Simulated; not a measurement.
Values are calculated unless marked as measured or tabulated.
Problem. The mean radii <r> (bohr) of the occupied orbitals of an atom or ion are listed with their occupations. Code: a radial shooting solver on a logarithmic mesh with Libxc functionals. Model: Dirac Kohn-Sham, Slater X-alpha with alpha = 0.681, spin-unpolarised, spherical densities, point nucleus.

orbital     occ.      <r>
1s1/2          2  0.01217
2s1/2          2  0.05023
2p1/2          2  0.04024
2p3/2          4  0.05149
3s1/2          2   0.1313
3p1/2          2   0.1229
3p3/2          4   0.1430
3d3/2          4   0.1227
3d5/2          6   0.1285
4s1/2          2   0.2836
4p1/2          2   0.2808
4p3/2          4   0.3195
4d3/2          4   0.3133
4d5/2          6   0.3244
4f5/2          6   0.3075
4f7/2          8   0.3129
5s1/2          2   0.5774
5p1/2          2   0.5956
5p3/2          4   0.6773
5d3/2          4   0.7423
5d5/2          6   0.7705
6s1/2          2    1.278
6p1/2          2    1.430
6p3/2          4    1.716
5f5/2    4.71429    1.137
5f7/2    6.28571    1.186
7s1/2          1    3.553

Name the element and its charge. Open shells, if any, are shared by 2j + 1.

Solution. Z = 99, einsteinium, charge +1: Es+ in [Rn] 5f11 7s1. The 1s radius gives Z: for a bare nucleus <r> = (2 gamma + 1)/(2Z) with gamma = sqrt(1 - (Z/c)^2), 0.01203 bohr for Z = 99, and screening makes it slightly larger (0.01217 here). The occupations add up to 98, and the charge is Z minus that.

Run time: the run behind this took 0.22 s on one thread (processor not recorded).
